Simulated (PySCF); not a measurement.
Match the calculated data to a structure.

All candidates are C5H9NO.

- UV, strongest line: among the 6 lowest singlet transitions: S3 at 6.24 eV (199 nm, f = 0.243) [TDDFT PBE0/def2-SVPD]
- Polarisability: 73.6 au [PBE0/def2-SVPD]
- Dipole: 3.44 D [PBE0/def2-SVPD]
- UV, first state: lowest singlet excitation: 4.62 eV (268 nm, f = 0.002) [TDDFT PBE0/def2-SVPD]
- Rotational structure: rotational constants A, B, C: 3.979, 2.176, 1.532 GHz [PBE0-D3(BJ)/def2-SVP]

Gas-phase values; electronic properties from PySCF, density fitting. Levels stand in brackets. The structure is a single PBE0-D3(BJ)/def2-SVP conformer in the gas phase; no vibrational or solvent corrections.

Problem. Which candidate is it?
A. `C/N=C/C1COC1`
B. `CN(C)/C=C/C=O`
C. `C=C(CC)C(N)=O`

Solution. C. It is `C=C(CC)C(N)=O`. Numbering: `[CH2:1]=[C:2]([CH2:3][CH3:4])[C:5]([NH2:6])=[O:7]`. Its formula, C5H9NO, gives 2 degrees of unsaturation: 0 rings and 2 π bonds in the structure found. S1 is mainly HOMO→LUMO (weight 0.91); the largest Löwdin shares of the orbital it empties are 0.62 on the amide oxygen, 0.09 on the amide carbonyl carbon, 0.09 on the fully substituted alkene carbon and 0.07 on the amide nitrogen, of the orbital it fills 0.27 on the terminal =CH2 carbon, 0.22 on the fully substituted alkene carbon, 0.15 on the amide carbonyl carbon and 0.13 on the amide oxygen. The optimised geometry has point group C1 and is an asymmetric top.

The others, at the same levels:
- `CN(C)/C=C/C=O` fails: its computed lowest singlet excitation is 3.91 eV (317 nm, f = 0.000) (against 4.62 eV), static isotropic polarisability is 82.5 au (against 73.6 au) and rotational constant A is 6.298 GHz (against 3.979 GHz).
- `C/N=C/C1COC1` fails: its computed lowest singlet excitation is 5.06 eV (245 nm, f = 0.001) (against 4.62 eV), strongest line among the 6 lowest singlet transitions is S4 at 7.06 eV (176 nm, f = 0.207) (against S3 at 6.24 eV) and rotational constant A is 8.991 GHz (against 3.979 GHz).

Each candidate is one conformer, not necessarily the lowest. The conformers computed, where there is a choice (atom-mapped SMILES and torsion angles):
- `[CH2:1]=[C:2]([CH2:3][CH3:4])[C:5]([NH2:6])=[O:7]`: C1–C2–C3–C4 97°, C1–C2–C5–N6 26°, H–N6–C5–C2 16°, H–N6–C5–C2 177°
- `[CH3:1][N:2]([CH3:3])/[CH:4]=[CH:5]/[CH:6]=[O:7]`: C1–N2–C4–C5 -2°, C4–C5–C6–O7 0°
- `[CH3:1]/[N:2]=[CH:3]/[CH:4]1[CH2:5][O:6][CH2:7]1`: N2–C3–C4–C5 -131°

Wall times with 16 atoms in the input: PBE0-D3(BJ)/def2-SVP geometry optimisation (3 runs), 55 s to 3 min each; TDDFT PBE0/def2-SVPD (3 runs), 48 s to 1.8 min each. They ran on one thread (processor not recorded). Each time covers all that its run computed.
